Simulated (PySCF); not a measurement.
Compound: C6H7NO (charge -1 and doublet state).
SMILES with atom numbers: `[CH3:1]/[CH:2]=[C:3]1[CH:4]=[C:5]/1[NH:6][CH:7][O-:8]` (hydrogens: H9, H10, H11 on C1; H12 on C2; H13 on C4; H14 on N6; H15 on C7)

Geometry (GFN2-xTB, Å), atoms numbered from 1 in this order:
```xyz
15
C6H7NO angstrom
C     -2.313    0.820    0.552
C     -1.890   -0.514   -0.002
C     -0.645   -0.791   -0.378
C      0.344   -1.671   -0.986
C      0.708   -0.395   -0.488
N      1.641    0.487   -0.083
C      2.999    0.377   -0.167
O      3.778    1.314    0.137
H     -2.805    0.715    1.527
H     -3.022    1.330   -0.112
H     -1.447    1.467    0.680
H     -2.678   -1.253   -0.109
H      0.667   -2.670   -0.726
H      1.316    1.393    0.241
H      3.339   -0.601   -0.533
```

The hyperfine couplings belong to this conformer and change with its torsions.

The calculation used PySCF, UKS B3LYP, pcH-1 on C H N O, non-relativistic, mean-field spin-orbit, GIAO. Whether the extra electron is bound in the gas phase wasn't checked; a finite basis holds it in any case. The geometry wasn't refined by DFT: couplings that depend on bond lengths, twists or pyramidal angles can differ widely from those at the functional's own minimum, by a factor of two or more for some ions and for spin on atoms past the first row. The frame is twisted about the C5–N6 bond at this geometry (dihedral C4–C5–N6–C7 = 8°); couplings at other torsion angles weren't computed. The SCF solution wasn't tested for stability.

Principal values of hyperfine tensors in MHz (contact and dipolar terms together), for some of the nuclei:

```json
{"atom": "C4", "isotope": "13C", "A1": "131.17", "A2": "132.90", "A3": "218.17"}
{"atom": "H13", "isotope": "1H", "A1": "43.83", "A2": "56.20", "A3": "71.18"}
{"atom": "C5", "isotope": "13C", "A1": "20.14", "A2": "21.33", "A3": "112.69"}
{"atom": "H15", "isotope": "1H", "A1": "-32.41", "A2": "-24.45", "A3": "-12.14"}
{"atom": "C7", "isotope": "13C", "A1": "-3.53", "A2": "-0.54", "A3": "69.27"}
{"atom": "O8", "isotope": "17O", "A1": "-83.64", "A2": "13.99", "A3": "16.16"}
{"atom": "N6", "isotope": "14N", "A1": "-18.72", "A2": "-7.64", "A3": "-6.84"}
{"atom": "H10", "isotope": "1H", "A1": "-5.86", "A2": "-5.68", "A3": "-4.14"}
```

Q: Split each tensor into its isotropic and traceless parts, and turn a_iso into mT with g = 2.0031.

A: a_iso = (A1 + A2 + A3)/3, Ti = Ai − a_iso; 1 mT corresponds to 28.036 MHz.

| atom | a_iso (MHz) | a_iso (mT) | T1 | T2 | T3 |
| --- | --- | --- | --- | --- | --- |
| C4 | 160.75 | 5.734 | -29.58 | -27.84 | 57.42 |
| H13 | 57.07 | 2.036 | -13.24 | -0.87 | 14.11 |
| C5 | 51.39 | 1.833 | -31.25 | -30.05 | 61.30 |
| H15 | -23.00 | -0.820 | -9.41 | -1.45 | 10.86 |
| C7 | 21.73 | 0.775 | -25.27 | -22.27 | 47.53 |
| O8 | -17.83 | -0.636 | -65.81 | 31.82 | 33.99 |
| N6 | -11.06 | -0.395 | -7.65 | 3.42 | 4.23 |
| H10 | -5.23 | -0.186 | -0.63 | -0.45 | 1.08 |

Q: What spin density at the nucleus of C5 lies behind its contact coupling (g_N = 1.40482)?

A: a_FC = 800.24 MHz bohr³ × g_N × ρ(0)/(2S). With a_FC = 51.39 MHz and 2S = 1, ρ(0) = 0.04571 bohr⁻³.

Q: C3 (13C, g_N = 1.40482) isn't in the table. Its spin density at the nucleus is -0.01107 bohr⁻³. What is its contact coupling?

A: By the same relation, a_FC = -12.45 MHz. Its full tensor has the principal values -16.63, -11.98, -8.75 MHz.

Q: Which nucleus of the table has the largest anisotropic coupling, and what is its form?

A: O8: -65.8, 31.8, 34.0 MHz, nearly axial, close to the ratio +1:+1:−2.

Q: What first-order splitting does C5 cause when the field lies along A1, A2 or A3 of its tensor (g taken as isotropic, no quadrupole term)?

A: 2 lines (I = 1/2), spaced by |A_i|/(g × 13.996): 0.72, 0.76, 4.02 mT along the axes of A1, A2 and A3.

The SMILES draws the unpaired electron on C7; the largest computed Mulliken spin population is on C4 (0.39 against 0.27).

Time and hardware: the PySCF run behind this (15 atoms in its input) took 2.4 min on one thread of Intel Xeon at 2.5 GHz, with a peak memory of 0.97 GiB. The host was shared with other jobs.
